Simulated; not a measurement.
Reaction (ligand exchange at the Al–C bond): `[CH3][Al]([Cl])[Cl]` + H₂S → `[SH][Al]([Cl])[Cl]` + CH₄

Calculated with an electronic-structure code (gas phase, PBE0-D4/def2-TZVP geometries, no zero-point term in ΔE). CCSD(T)/CBS is the MP2 limit (def2-TZVPP, def2-QZVPP) plus CCSD(T) − MP2 in def2-TZVPP, frozen cores. This one scheme is used for every species. Each species was taken in one conformer, which may not be the lowest.

`[CH3][Al]([Cl])[Cl]`:

Cartesian coordinates in Å:
```
C 0.942 0.118 -0.216
Al -0.927 -0.100 0.203
Cl -1.604 -1.734 1.318
Cl -2.379 1.266 -0.424
H 1.123 1.021 -0.801
H 1.535 0.173 0.702
H 1.310 -0.743 -0.782
```

H₂S:

Z-matrix (Å, degrees):
```
S
H 1 1.341
H 1 1.341 2 92.3
```

`[SH][Al]([Cl])[Cl]`:

Cartesian coordinates in Å:
```
S -1.342 -1.076 -0.042
Al 0.516 0.011 0.105
Cl 2.231 -1.005 0.686
Cl 0.608 2.044 -0.324
H -2.013 0.026 -0.425
```

CH₄:

```xyz
5

C     0.000    0.000    0.000
H     0.932   -0.468    0.315
H    -0.384    0.624    0.807
H    -0.730   -0.772   -0.241
H     0.182    0.616   -0.881
```

| species | CCSD(T)/CBS(def2) energy (Eh) |
| --- | --- |
| `[CH3][Al]([Cl])[Cl]` | -1201.58697 |
| H₂S | -398.97279 |
| `[SH][Al]([Cl])[Cl]` | -1560.13922 |
| CH₄ | -40.46206 |

Work out ΔE.

ΔE = (-1560.13922) + (-40.46206) − (-1201.58697) − (-398.97279) = -0.04152 Eh = -1.13 eV.

Largest T1 diagnostic among the species: 0.009.

From BLYP to BHLYP (50 % exact exchange), in def2-TZVPP and without D4, ΔE moves by −0.05 eV. Leaving LDA and LC-ωPBE aside and taking each functional with its dispersion term where it has one, the values, not all of them listed here, spread over 0.07 eV, from r2SCAN0-D4 to ωB97M-V. LDA lies +0.03 eV from PBE without D4.

Wall-clock times of runs on species here (3 to 7 atoms): PBE0-D4/def2-TZVPP single point (4 runs), 0.25 to 1.8 s each on 2 to 4 threads; B97M-V/def2-TZVPP single point (4 runs), 0.55 to 4.6 s each on 2 to 4 threads; MP2/def2-QZVPP single point (2 runs), 4.8 to 7.5 s each on 4 threads; PBE0-D4/def2-TZVP vibrational analysis (4 runs), 1.7 to 49 s each on 2 to 4 threads. The processor was Arm Neoverse V2 (where recorded). Some hosts were shared with other jobs. The program was a development build.
